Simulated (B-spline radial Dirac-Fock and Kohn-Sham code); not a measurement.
**Core-level shifts of berkelium with charge state**

These are calculated numbers from a radial finite-basis atomic code; the model is Dirac-Fock energy differences between relaxed states, corrected for Breit and QED terms. Each ion is free and in its tabulated ground configuration. No correlation.

Reference: Bk⁷¹⁺, [Ar] 3d8, with L1 (2s) 30364.2 eV, L3 (2p3/2) 24526.9 eV, M2 (3p1/2) 10883.5 eV, M3 (3p3/2) 9632.0 eV, M4,5 (3d) 8964.7 eV, Kα1 (K-L3) 112274.6 eV, Kβ1 (K-M3) 127169.6 eV, Lℓ (L3-M1) 13272.9 eV. Shifts from it, in eV (a dash: the subshell is empty, belongs to an open shell averaged over j, or its hole state is left out as unreliable):

```
  ion  configuration  L1 (2s)  L3 (2p3/2)  M2 (3p1/2)  M3 (3p3/2)  M4,5 (3d)     Kα1      Kβ1       Lℓ
Bk⁷²⁺       [Ar] 3d7   +233.2      +232.2      +180.2      +169.3     +188.1   +9.61   +72.46   +55.89
Bk⁷³⁺       [Ar] 3d6   +468.7      +466.5      +361.8      +340.0     +377.8  +19.56  +146.14  +112.69
Bk⁷⁴⁺       [Ar] 3d5   +706.3      +703.1      +544.8      +511.9     +569.2  +29.87  +221.04  +170.38
Bk⁷⁵⁺       [Ar] 3d4   +946.1      +941.7      +729.2      +685.1     +762.1  +40.54  +297.16  +228.97
Bk⁷⁶⁺       [Ar] 3d3        ?           ?           ?           ?          ?       ?        ?        ?
```

**Question.** Give the missing shifts for Bk⁷⁶⁺.

**Answer.** L1 (2s) +1188.0, L3 (2p3/2) +1182.6, M2 (3p1/2) +914.9, M3 (3p3/2) +859.7, M4,5 (3d) +956.7, Kα1 +51.57, Kβ1 +374.50, Lℓ +288.46 (eV).

Over this range L1 (2s) moves by +1188.0 eV and Kα1 by +51.6 eV: a line is a difference of two levels that shift in the same direction.
